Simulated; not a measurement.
C3H8BIn (`C=C[B](C)[InH2]`). Total charge 0; spin multiplicity 1. In takes the def2 core potential.

Cartesian coordinates in Å:
```
C -1.454 -1.546 0.568
C -1.233 -0.228 0.513
B 0.071 0.408 -0.026
C 0.420 1.884 0.359
In 1.485 -0.812 -1.311
H -2.345 -1.975 1.017
H -0.728 -2.259 0.183
H -2.006 0.417 0.937
H 1.030 2.429 -0.365
H -0.453 2.490 0.623
H 1.034 1.815 1.272
H 2.653 -1.961 -0.725
H 1.525 -0.661 -3.045
```

Q: List the harmonic frequencies (cm⁻¹, unscaled) at PBE0-D4/def2-TZVP. (Best estimate.)

A: Computed: 31, 89, 99, 116, 198, 207, 330, 376, 454, 494, 537, 635, 781, 833, 969, 1017, 1045, 1079, 1135, 1307, 1312, 1424, 1447, 1465, 1665, 1749, 1761, 3000, 3071, 3099, 3118, 3125, 3210.

Q: Is this a minimum?

A: Yes, all 33 modes are real.

Q: Give the ideal-gas thermochemistry at 298.15 K and 1 bar (rigid rotor, harmonic oscillator; point group C1, symmetry number 1).

A: Zero-point energy 246.3 kJ/mol; H(298) − E = 272.2 kJ/mol; entropy 399.6 J/(mol·K), of which translation 172.9, rotation 118.1, vibration 108.5; G(298) − E = 153.1 kJ/mol. Modes under 100 cm⁻¹ are hindered rotations or soft bends, so the harmonic entropy is rough.

Q: Rotational constants (cm⁻¹)?

A: 0.1258, 0.05298, 0.03835.

Wall-clock times of runs on this molecule (13 atoms): PBE0-D4/def2-TZVP relaxation, 50 s; PBE0-D4/def2-TZVP vibrational analysis, 91 s. They ran on 4 threads of AMD EPYC 9R45. The hosts were shared with other jobs. The program was a development build.
